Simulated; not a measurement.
Species: Rn+. Configuration: [Hg] 6p5 (the NIST ground configuration). All-electron calculation, scalar-relativistic Kohn-Sham, OLYP, spin-polarised, spherical densities, point nucleus; open shells are filled with parallel spins first (spin-orbit coupling, left out, can overturn this in heavy ions). Program: a radial shooting solver on a logarithmic mesh with Libxc functionals.

Radial electron density D(r) = 4 pi r^2 rho(r):

```
   r/bohr * D(r) (the largest magnitude, 166, reaches the edge; | marks zero)
 0.001065 |     *
  0.00124 |      *
 0.001444 |        *
 0.001681 |         *
 0.001941 |           *
  0.00226 |              *
 0.002631 |                 *
 0.003062 |                    *
 0.003565 |                       *
  0.00415 |                           *
 0.004793 |                              *
  0.00558 |                                 *
 0.006496 |                                    *
 0.007562 |                                      *
 0.008804 |                                       *
  0.01017 |                                       *
  0.01184 |                                       *
  0.01378 |                                     *
  0.01604 |                                    *
  0.01867 |                                   *
  0.02157 |                                   *
  0.02511 |                                      *
  0.02923 |                                          *
  0.03403 |                                               *
  0.03961 |                                                    *
  0.04575 |                                                      *
  0.05326 |                                                     *
    0.062 |                                                *
  0.07218 |                                            *
  0.08403 |                                          *
  0.09783 |                                             *
    0.113 |                                                 *
   0.1315 |                                                   *
   0.1531 |                                               *
   0.1782 |                                       *
   0.2075 |                               *
   0.2397 |                              *
    0.279 |                                 *
   0.3248 |                                   *
   0.3781 |                                *
   0.4402 |                        *
   0.5084 |                 *
   0.5918 |            *
    0.689 |          *
   0.8021 |         *
   0.9337 |       *
    1.078 |     *
    1.255 |   *
    1.461 |  *
    1.701 | *
    1.981 | *
    2.306 |*
    2.663 |*
      3.1 *
    3.609 *
    4.201 *
    4.891 *
    5.649 *
    6.576 *
    7.656 *
```

D(r) has 4 maxima, at r = 0.00969, 0.0465, 0.129, 0.325 bohr, and minima at 0.0191, 0.0827, 0.232 bohr, inside which lie 1.85, 10.96, 30.08 electrons.

The calculation behind this took 0.3 s of wall time on one thread of AMD EPYC 7R43. The host was shared, so the time is rough.
